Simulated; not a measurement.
Exchange energies: the exact (Fock) value of the Kohn-Sham orbitals and density-functional approximations, as 100 (|E| - |E exact|)/|E exact|, negative where the magnitude is too small. Species: Cr [Ar] 3d5 4s1; Rg [Rn] 5f14 6d10 7s1. All-electron calculation, non-relativistic Kohn-Sham, exchange-only PBE, spin-polarised, spherical densities, point nucleus. Program: a radial shooting solver on a logarithmic mesh with Libxc functionals. Every spin shell is full or empty, so the densities are truly spherical. Functionals are evaluated on that one density, not self-consistently.

functional,Cr,Rg
exact (hartree),-47.5764,-586.827
LDA,-6.41,-3.29
PBE,-0.15,-0.35
PBEsol,-2.69,-1.59
OPTX,+0.70,+2.24
WC,-0.93,-0.56
SCAN,+0.53,-0.06
Tao-Mo,-0.10,-0.84
TASK,-2.61,-1.62

Cost: of two timed runs behind this, the shorter needed 0.16 s of wall time and the longer 0.34 s, on one thread (processor not recorded).
